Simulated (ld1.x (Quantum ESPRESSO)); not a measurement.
# Cutoff test, curium (Cm), TM

Cm, norm-conserving Troullier–Martins (Kleinman–Bylander form), made with ld1.x (Quantum ESPRESSO) 7.5 (PBE, scalar-relativistic). Core [Rn] 5f7, reference 6d1 7s1.5 7p0.5. Waves: 7s (bound): rc 2.90 bohr; 7p (bound): rc 3.85 bohr; 6d (bound): rc 3.35 bohr. Local part: all-electron potential smoothed inside 2.90 bohr (lloc = -1). Core correction: a·sin(br)/r model core, default radius (core density twice the valence density).

The pseudo-atom Hamiltonian at the reference potential is diagonalised in spherical Bessel functions j_l(qr) that vanish at 20 bohr, with q² up to the cutoff. All-electron valence levels (Ry): 7s -0.3699, 7p -0.1089, 6d -0.1928.

Question: How do the lowest levels (Ry) of each channel move with the cutoff, and are there ghosts?

Answer:

```tsv
cutoff (Ry)	s #1	s #2	s #3	p #1	p #2	d #1	d #2	f #1	f #2	Σ f·Δε (mRy)
8	-0.9711	-0.3682	-0.0236	-0.1087	0.0291	-0.1802	0.0321	0.0779	0.1894	15.2
10	-1.0695	-0.3694	-0.0237	-0.1088	0.0287	-0.1893	0.0314	0.0779	0.1893	4.3
12	-1.1029	-0.3696	-0.0237	-0.1088	0.0285	-0.1921	0.0312	0.0779	0.1893	1.1
15	-1.1102	-0.3696	-0.0237	-0.1088	0.0285	-0.1927	0.0311	0.0779	0.1893	0.5
18	-1.1111	-0.3698	-0.0237	-0.1088	0.0284	-0.1928	0.0311	0.0779	0.1893	0.2
21	-1.1111	-0.3699	-0.0237	-0.1088	0.0284	-0.1928	0.0311	0.0779	0.1893	0.1
400	-1.1113	-0.3699	-0.0237	-0.1088	0.0284	-0.1928	0.0311	0.0779	0.1893	0.0
```

Result: ghost state, extra bound levels that the all-electron valence spectrum of the same l lacks: s at -15.1 eV (a true bound ghost makes a file unfit for plane-wave use); 10 mRy is reached at 10 Ry and 1 mRy at 15 Ry.

The calculation behind this took 2.4 s (wall time) on one thread (processor not recorded).
